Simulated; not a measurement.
The numbers below are computed, except where a source is named.
The mean radii <r> (bohr) of the occupied orbitals of an atom or ion are listed with their occupations. Code: a radial shooting solver on a logarithmic mesh with Libxc functionals. Model: Dirac Kohn-Sham, BLYP, spin-unpolarised, spherical densities, point nucleus.

orbital  occ.       <r>
1s1/2       2  0.009004
2s1/2       2   0.03703
2p1/2       2   0.02852
2p3/2       4   0.04282
3s1/2       2   0.09917
3p1/2       2   0.09169
3p3/2       4    0.1172
3d3/2       4   0.09967
3d5/2       6    0.1064
4s1/2       2    0.2132
4p1/2       2    0.2092
4p3/2       4    0.2553
4d3/2       4    0.2462
4d5/2       6    0.2579
4f5/2       6    0.2368
4f7/2       8    0.2422
5s1/2       2    0.4190
5p1/2       2    0.4255
5p3/2       4    0.5127
5d3/2       4    0.5364
5d5/2       6    0.5607
6s1/2       2    0.8258
6p1/2       2    0.8717
5f5/2       6    0.6232
5f7/2       6    0.6369
6p3/2       4     1.076
6d3/2       4     1.284
6d5/2       6     1.362
7s1/2       2     1.842
7p1/2       2     2.149
7p3/2       4     3.020

Name the element and its charge. Open shells, if any, fill j = l - 1/2 first.

Answer. Z = 116, livermorium, charge 0: Lv in [Rn] 5f12 6d10 7s2 7p6. The 1s radius gives Z: for a bare nucleus <r> = (2 gamma + 1)/(2Z) with gamma = sqrt(1 - (Z/c)^2), 0.0089 bohr for Z = 116, and screening makes it slightly larger (0.009004 here). The occupations add up to 116, and the charge is Z minus that.

Cost: the run behind this needed 0.25 s of wall time on one thread (processor not recorded).
